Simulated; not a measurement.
Start from `OCSP` and change one atom or group to get `OBSCO`.

PBE0-D4/def2-TZVP geometries, multiplicity 1. Each molecule was computed in one conformer, which needn't be the lowest.

```json
{"property": "size of the dipole moment (B3LYP/def2-TZVPP) / D", "`OCSP`": "1.88"}
{"property": "HOMO energy (PBE0/def2-TZVPP) / eV", "`OCSP`": "-7.27"}
{"property": "LUMO energy (PBE/def2-TZVPP) / eV", "`OCSP`": "-1.17"}
{"property": "size of the dipole moment (ωB97M-V/def2-TZVPP) / D", "`OCSP`": "1.89"}
{"property": "HOMO–LUMO gap (PBE/def2-TZVPP) / eV", "`OCSP`": "4.87"}
{"property": "LUMO energy (ωB97M-V/def2-TZVPP) / eV", "`OCSP`": "1.70"}
```

Problem. What does the change do to each property? (An estimate is asked.)

Solution. The program gave:
```
                                          property  `OBSCO`  shift
  size of the dipole moment (B3LYP/def2-TZVPP) / D     0.70  -1.18
                HOMO energy (PBE0/def2-TZVPP) / eV    -7.43  -0.16
                 LUMO energy (PBE/def2-TZVPP) / eV    -1.02   0.15
size of the dipole moment (ωB97M-V/def2-TZVPP) / D     0.75  -1.14
               HOMO–LUMO gap (PBE/def2-TZVPP) / eV     5.17   0.30
             LUMO energy (ωB97M-V/def2-TZVPP) / eV     1.82   0.12
```

With PBE0 the HOMO falls by 0.16 eV and the LUMO rises by 0.17 eV, so the gap widens by about 0.33 eV. PBE moves the HOMO by -0.14 eV and ωB97M-V by -0.16 eV. Dipoles are sizes alone; their direction can turn.

B3LYP here is the variant with VWN-RPA as its local correlation; programs differ in this.

Positive LUMOs are unbound, so they and the gaps depend on the basis.

Wall times of runs on species here (9 to 10 atoms): PBE0-D4/def2-TZVPP single point (2 runs), 2.5 to 7 s each on 2 to 4 threads; wB97M-V/def2-TZVPP single point (2 runs), 9 to 21 s each on 2 to 4 threads; B97M-V/def2-TZVPP single point, 17 s on 2 threads; PBE0-D4/def2-TZVP relaxation (2 runs), 31 to 86 s each on 2 to 4 threads; PBE0-D4/def2-TZVP vibrational analysis, 4.5 min on 2 threads. They ran on Arm Neoverse V2 or Intel Xeon Platinum 8259CL. The hosts were shared, and the program was a development build.
